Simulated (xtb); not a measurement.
xtb input:

```bash
xtb mol.xyz --gfn 1 --opt tight --chrg 0 --uhf 0
```
mol.xyz:
```
6

C     -0.00000000    -0.00000000    -1.88659538
C     -0.00000000    -0.00000000    -0.68177999
C      0.00000000     0.00000000     0.68177999
C      0.00000000     0.00000000     1.88659538
H     -0.00000000    -0.00000000    -2.94883252
H      0.00000000     0.00000000     2.94883252
```

Task: Predict the final energy.

Result: -9.38452 Eh (GFN1-xTB).
